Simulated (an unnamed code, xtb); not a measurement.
One start, two levels: W(O)2(OH)2 (intended: bonds 2 H–O, 4 O–W), positions of W1 and O2 exchanged.

```xyz
7

W     -1.1337     0.6620    -1.4856
O     -0.0100     0.3586    -0.2532
O      1.0994     1.6344    -0.1312
O      0.9086    -1.2196    -0.6320
H      1.4488    -1.9040    -1.0504
O     -0.8981     0.1612     1.3734
H     -1.4148     0.3074     2.1792
```
Charge 0, spin multiplicity 3.

With GFN2-xTB (xtb 6.7.1) the first stationary point (minimum) lies 296.9 kcal/mol below the start; the intended bonds are there; point group C2.

**Question.** What does PBE0/def2-TZVP with def2 ECPs, unrestricted in the unnamed code give from the same start?

**Answer.** A different structure: the first stationary point (minimum) lies 339.8 kcal/mol below the start; it rearranges (formed O2–O3); point group Cs.
Bond lengths (Å): W1–O2 1.910, W1–O3 1.904, W1–O4 1.886, W1–O6 1.887, O2–O3 1.451, O4–H5 0.962, O6–H7 0.962; angles (°): O2–W1–O3 44.7, O2–W1–O4 122.6, O2–W1–O6 122.0, O3–W1–O4 121.3, O3–W1–O6 121.5, O4–W1–O6 110.4, W1–O2–O3 67.4, W1–O3–O2 67.9, W1–O4–H5 123.9, W1–O6–H7 123.8. Spin–orbit coupling is left out, which matters for heavy atoms. The multiplicity was held at 3; other spin states were not compared, and one may lie lower.
GFN2-xTB: This xTB method has no spin polarisation; the multiplicity only sets the occupations.
PBE0: Another start of this set ends 40.4 kcal/mol lower at this level (the intended structure, bonds 2 H–O, 4 O–W; C1).
PBE0: <S²> = 2.01. Bonds are judged by distance (1.2 times the sum of covalent radii, 1.32 for bridging hydrogen, 1.5 where pieces are held stiffly; atoms across a flat four-ring of two O, N, S or halogen bridges, and doubly bridged s-block atoms, are not joined).
